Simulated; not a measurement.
Computed order of ionisation of tennessine. At each step one electron was removed from each of the four highest sub-shells of the ion before, moves of one valence electron (up to charge 6) and the configuration listed by NIST were tried, and the lowest configuration was kept. Method: scalar-relativistic Kohn-Sham, BLYP, spin-polarised, spherical densities, finite nucleus; Fermi nuclear charge, rms radius of each element as measured or else 0.836 A^(1/3) + 0.57 fm; computed with a radial shooting solver on a logarithmic mesh with Libxc functionals. Open shells are filled with parallel spins first.

species,lowest configuration found,margin to the next tried (eV),IE (eV)
Ts,[Rn] 5f14 6d10 7s2 7p5,18.689,9.162
Ts+,[Rn] 5f14 6d10 7s2 7p4,19.548,16.447
Ts2+,[Rn] 5f14 6d10 7s2 7p3,20.525,26.121
Ts3+,[Rn] 5f14 6d10 7s2 7p2,19.808,34.815
Ts4+,[Rn] 5f14 6d10 7s2 7p1,21.230,43.854
Ts5+,[Rn] 5f14 6d10 7s2,22.827,77.788
Ts6+,[Rn] 5f14 6d10 7s1,10.330,91.016
Ts7+,[Rn] 5f14 6d10,10.880,116.63
Ts8+,[Rn] 5f14 6d9,75.136,133.19
Ts9+,[Rn] 5f14 6d8,76.463,150.14
Ts10+,[Rn] 5f14 6d7,77.829,167.46
Ts11+,[Rn] 5f14 6d6,79.222,185.14
Ts12+,[Rn] 5f14 6d5,80.602,208.03
Ts13+,[Rn] 5f14 6d4,77.124,226.82

Open shells are spherical and high-spin; term and fine-structure splittings are not resolved. Spin-orbit splitting is averaged out at the scalar-relativistic level.

Time and hardware: 15 timed runs behind this took 0.45 to 5.6 s of wall time each (median 0.48 s), on one thread (processor not recorded).
